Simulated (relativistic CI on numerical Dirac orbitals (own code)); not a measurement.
Energy levels of Np³²⁺

These numbers are calculated, not measured: Dirac-Coulomb-Breit CI, separate exchange-only KLI orbitals for each configuration, a model potential for QED, unscaled Slater integrals (own radial code, finite nucleus).

Configuration list (outside the closed core [Kr] 4d10): 4f¹⁴5s, 4f¹⁴5p, 4f¹³5s², 4f¹⁴5d, 4f¹⁴5f, 4f¹²5s5p², 4f¹³5s5p, 4f¹³5p², 4f¹⁴5g, 4f¹²5s²5p, 4f¹²5s5d², 4f¹³5p5d, 4f¹³5s5d, 4f¹²5s²5d, 4f¹⁴6s, 4f¹⁴6p. Levels of other configurations are missing.

The lowest level is 4f¹⁴5s ²S1/2, with 100 % of that term; Hund's rules for 4f¹⁴5s give ²S with J = 1/2, in agreement.

```tsv
No.	Configuration	Term	J	E (10³ cm⁻¹)	%	jj configuration (%)
1	4f¹⁴5s	²S	1/2	0.0	100	5s (100)
2	4f¹⁴5p	²P°	1/2	569.3	100	5p1/2 (100)
3	4f¹⁴5p	²P°	3/2	1204.7	100	5p3/2 (100)
4	4f¹³5s²	²F°	7/2	1311.6	99	4f7/2^7 (99)
5	4f¹³5s²	²F°	5/2	1409.5	99	4f5/2^5 4f7/2^8 (99)
6	4f¹³5s5p	⁴D	7/2	1812.0	34	4f7/2^7 5s 5p1/2 (100)
7	4f¹³5s5p	²G	7/2	1852.4	34	4f7/2^7 5s 5p1/2 (98)
8	4f¹³5s5p	²G	9/2	1854.2	38	4f7/2^7 5s 5p1/2 (99)
9	4f¹³5s5p	²D	5/2	1858.8	34	4f7/2^7 5s 5p1/2 (98)
10	4f¹³5s5p	⁴G	5/2	1911.9	57	4f5/2^5 4f7/2^8 5s 5p1/2 (99)
11	4f¹³5s5p	²G	7/2	1954.2	41	4f5/2^5 4f7/2^8 5s 5p1/2 (99)
12	4f¹³5s5p	²D	5/2	1954.5	32	4f5/2^5 4f7/2^8 5s 5p1/2 (98)
13	4f¹³5s5p	⁴F	3/2	1960.0	48	4f5/2^5 4f7/2^8 5s 5p1/2 (99)
14	4f¹⁴5d	²D	3/2	2090.4	100	5d3/2 (100)
15	4f¹⁴5d	²D	5/2	2208.0	100	5d5/2 (100)
16	4f¹³5s5p	⁴G	11/2	2449.1	100	4f7/2^7 5s 5p3/2 (100)
17	4f¹³5s5p	²D	3/2	2460.9	70	4f7/2^7 5s 5p3/2 (98)
18	4f¹³5p²(1S)	²F°	7/2	2461.9	36	4f7/2^7 5p1/2^2 (99)
19	4f¹³5s5p	⁴D	5/2	2465.4	40	4f7/2^7 5s 5p3/2 (98)
20	4f¹³5s5p	²F	7/2	2472.3	33	4f7/2^7 5s 5p3/2 (99)
21	4f¹³5s5p	⁴F	9/2	2473.3	57	4f7/2^7 5s 5p3/2 (100)
22	4f¹³5s5p	⁴D	1/2	2536.4	100	4f5/2^5 4f7/2^8 5s 5p3/2 (100)
23	4f¹³5s5p	²G	9/2	2547.2	63	4f7/2^7 5s 5p3/2 (80)
24	4f¹³5s5p	²D	5/2	2548.8	67	4f7/2^7 5s 5p3/2 (94)
25	4f¹³5s5p	⁴D	3/2	2551.8	56	4f5/2^5 4f7/2^8 5s 5p3/2 (98)
26	4f¹³5s5p	²G	9/2	2561.0	73	4f5/2^5 4f7/2^8 5s 5p3/2 (81)
27	4f¹³5p²(1S)	²F°	5/2	2564.1	40	4f5/2^5 4f7/2^8 5p1/2^2 (99)
28	4f¹³5s5p	²F	7/2	2566.2	69	4f7/2^7 5s 5p3/2 (94)
29	4f¹³5s5p	⁴F	5/2	2569.2	53	4f5/2^5 4f7/2^8 5s 5p3/2 (94)
30	4f¹³5s5p	²F	7/2	2571.9	29	4f5/2^5 4f7/2^8 5s 5p3/2 (95)
31	4f¹³5s5p	²D	3/2	2643.7	75	4f5/2^5 4f7/2^8 5s 5p3/2 (99)
32	4f¹³5s5p	²G	7/2	2649.5	71	4f5/2^5 4f7/2^8 5s 5p3/2 (99)
33	4f¹³5s5p	²F	5/2	2663.9	74	4f5/2^5 4f7/2^8 5s 5p3/2 (98)
34	4f¹³5p²(3P)	⁴F°	9/2	3059.5	56	4f7/2^7 5p1/2 5p3/2 (100)
35	4f¹³5p²(3P)	²F°	5/2	3068.4	48	4f7/2^7 5p1/2 5p3/2 (98)
36	4f¹³5p²(1D)	²P°	3/2	3070.6	60	4f7/2^7 5p1/2 5p3/2 (95)
37	4f¹³5p²(1D)	²H°	11/2	3070.7	64	4f7/2^7 5p1/2 5p3/2 (96)
38	4f¹³5p²(1D)	²D°	5/2	3079.3	69	4f7/2^7 5p1/2 5p3/2 (96)
39	4f¹³5p²(3P)	²G°	7/2	3080.1	42	4f7/2^7 5p1/2 5p3/2 (99)
40	4f¹³5p²(1D)	²F°	7/2	3088.9	52	4f7/2^7 5p1/2 5p3/2 (97)
41	4f¹³5p²(1D)	²G°	9/2	3094.5	68	4f7/2^7 5p1/2 5p3/2 (97)
42	4f¹³5p²(3P)	⁴F°	3/2	3148.9	75	4f5/2^5 4f7/2^8 5p1/2 5p3/2 (99)
43	4f¹³5p²(1D)	²P°	1/2	3164.8	66	4f5/2^5 4f7/2^8 5p1/2 5p3/2 (96)
44	4f¹³5p²(1D)	²H°	9/2	3170.1	60	4f5/2^5 4f7/2^8 5p1/2 5p3/2 (96)
45	4f¹³5p²(3P)	⁴G°	7/2	3171.1	42	4f5/2^5 4f7/2^8 5p1/2 5p3/2 (100)
46	4f¹³5p²(3P)	⁴G°	5/2	3174.7	47	4f5/2^5 4f7/2^8 5p1/2 5p3/2 (98)
47	4f¹³5p²(1D)	²D°	3/2	3186.8	60	4f5/2^5 4f7/2^8 5p1/2 5p3/2 (96)
48	4f¹³5p²(1D)	²G°	7/2	3189.2	60	4f5/2^5 4f7/2^8 5p1/2 5p3/2 (96)
49	4f¹³5p²(1D)	²F°	5/2	3195.2	42	4f5/2^5 4f7/2^8 5p1/2 5p3/2 (97)
50	4f¹²(3H)5p	⁴G°	11/2	3203.8	59	4f7/2^6 5p1/2 (97)
51	4f¹²(3H)5p	²I°	13/2	3210.5	44	4f7/2^6 5p1/2 (97)
52	4f¹²(1G)5p	²F°	7/2	3219.0	32	4f7/2^6 5p1/2 (100)
53	4f¹²(3F)5p	²G°	9/2	3223.5	35	4f7/2^6 5p1/2 (100)
54	4f¹²(1D)5p	²D°	3/2	3265.7	40	4f7/2^6 5p1/2 (95)
55	4f¹²(1D)5p	²F°	5/2	3268.0	46	4f7/2^6 5p1/2 (95)
56	4f¹⁴5f	²F°	5/2	3285.3	99	5f5/2 (99)
57	4f¹²(3H)5p	⁴I°	11/2	3300.7	53	4f5/2^5 4f7/2^7 5p1/2 (100)
58	4f¹²(3H)5p	⁴G°	9/2	3302.6	33	4f5/2^5 4f7/2^7 5p1/2 (100)
59	4f¹⁴5f	²F°	7/2	3314.4	98	5f7/2 (98)
60	4f¹²(3F)5p	⁴G°	7/2	3314.8	30	4f5/2^5 4f7/2^7 5p1/2 (98)
61	4f¹²(1G)5p	²H°	9/2	3319.6	33	4f5/2^5 4f7/2^7 5p1/2 (99)
62	4f¹²(3F)5p	⁴F°	5/2	3321.4	40	4f5/2^5 4f7/2^7 5p1/2 (99)
63	4f¹²(3F)5p	²F°	7/2	3327.6	30	4f5/2^5 4f7/2^7 5p1/2 (99)
64	4f¹²(1S)5p	²P°	1/2	3340.9	46	4f7/2^6 5p1/2 (92)
65	4f¹²(3P)5p	⁴P°	3/2	3361.2	27	4f5/2^5 4f7/2^7 5p1/2 (89)
66	4f¹²(3F)5p	⁴G°	5/2	3365.2	24	4f5/2^5 4f7/2^7 5p1/2 (75)
67	4f¹³5s5d	⁴P°	5/2	3371.1	55	4f7/2^7 5s 5d3/2 (83)
68	4f¹²(1I)5p	²K°	13/2	3374.1	71	4f5/2^5 4f7/2^7 5p1/2 (97)
69	4f¹²(1I)5p	²H°	11/2	3377.3	58	4f5/2^5 4f7/2^7 5p1/2 (89)
70	4f¹²(3P)5p	⁴P°	1/2	3386.6	53	4f5/2^5 4f7/2^7 5p1/2 (100)
```

Energies count from the lowest computed level; ° marks odd parity. Percentages are summed over parent terms; the parents shown are those of the largest component, closed shells are left out there. Filled j subshells are mostly left out of the jj labels.

The mean weight of the leading LS term, summed over parents, in these 70 levels is 58 %, and that of the leading jj configuration (from the same eigenvectors) 97 %, so the LS labels are nominal.

At this charge energies of transitions that change n are usually good to better than 1 %, and those within a shell (Δn = 0) to a few per cent.

LS names give the leading component of a level, which can be under half, so a name can repeat, a term be missing and a line seem to break the LS rules.

Run time: the calculation behind this took 2.6 s of wall time on one thread (processor not recorded).
